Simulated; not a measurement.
`C=N[SiH](C)[SiH3]` + H–F → `C[SiH](F)[SiH3]` + `C=N`  (ligand exchange at the Si–N bond)

Gas-phase electronic energies from the program, PBE0-D4/def2-TZVP geometries. CCSD(T)/CBS is the MP2 limit (def2-TZVPP, def2-QZVPP) plus CCSD(T) − MP2 in def2-TZVPP, frozen cores. This one scheme is used for every species. DFT in def2-TZVPP. Each species was taken in one conformer, which may not be the lowest.

`C=N[SiH](C)[SiH3]`:

Z-matrix (Å, degrees):
```
Si
N 1 1.748
Si 1 2.343 2 105.9
C 1 1.876 2 114.5 3 -123.0
H 1 1.489 2 106.0 3 116.2
C 2 1.257 1 125.3 3 115.7
H 3 1.490 1 110.2 2 177.9
H 3 1.487 1 111.5 2 57.3
H 3 1.490 1 109.9 2 -63.3
H 4 1.093 1 111.8 2 62.6
H 4 1.093 1 111.2 2 -58.7
H 4 1.093 1 109.8 2 -177.9
H 6 1.102 2 124.5 1 1.4
H 6 1.097 2 120.3 1 -178.7
```

H–F:

Cartesian coordinates in Å:
```
F -0.046 -0.167 -0.426
H 0.046 0.167 0.426
```

`C[SiH](F)[SiH3]`:

Cartesian coordinates in Å:
```
C -0.071 0.556 1.641
Si 0.463 0.688 -0.136
F 2.072 0.677 -0.194
Si -0.338 -1.085 -1.446
H 0.260 -0.385 2.086
H -1.161 0.600 1.709
H 0.341 1.379 2.229
H 0.021 1.991 -0.706
H 0.118 -2.392 -0.898
H 0.123 -0.966 -2.855
H -1.828 -1.063 -1.431
```

`C=N`:

Z-matrix (Å, degrees):
```
C
N 1 1.261
H 1 1.096 2 124.9
H 1 1.092 2 118.8 3 -180.0
H 2 1.021 1 111.0 3 -0.0
```

```json
{"level": "PBE", "ΔE (eV)": "-0.98"}
{"level": "PBE0", "ΔE (eV)": "-0.99"}
{"level": "CCSD(T)/def2-TZVPP", "ΔE (eV)": "-0.97"}
{"level": "HF/def2-QZVPP", "ΔE (eV)": "-1.20"}
```

What does CCSD(T)/CBS give? (Best estimate.)

The calculation gave: -0.96 eV. The listed levels differ from it by -0.02, -0.03, -0.01, -0.24 eV.

Largest T1 diagnostic among the species: 0.013.

In def2-TZVPP, CCSD(T) changes the Hartree–Fock value by +0.22 eV (the triples alone add +0.04 eV) and MP2 changes it by +0.28 eV. The D4 term adds +0.12 eV with B3LYP and +0.07 eV with PBE0; it sums over pairs of atoms, weighted by their polarisabilities, and B3LYP, whose exchange is more repulsive, gets the larger term.

B3LYP here is the variant with VWN-RPA as its local correlation; programs differ in this.

CCSD(T)/CBS has its own doubt, a few kJ/mol and more with outer-core shells, so smaller differences from it don't rank the levels.

Wall times of runs on species here (2 to 14 atoms): PBE0-D4/def2-TZVPP single point (4 runs), 0.15 to 7 s each on 2 to 4 threads; PBE0-D4/def2-TZVP vibrational analysis (3 runs), 1.2 s to 1.7 min each on 2 to 4 threads; CCSD(T)/def2-QZVPP single point (2 runs), 0.75 to 21 s each on 2 threads; PBE0-D4/def2-TZVP relaxation (4 runs), 0.76 to 65 s each on 2 to 4 threads; CCSD(T)/def2-TZVPP single point (4 runs), 0.25 s to 22 min each on 2 to 4 threads; MP2/def2-QZVPP single point (2 runs), 14 to 60 s each on 4 threads. They ran on Arm Neoverse N1 or Intel Xeon Platinum 8488C (where recorded). Some hosts were shared, so the times are rough. The program was a development build.
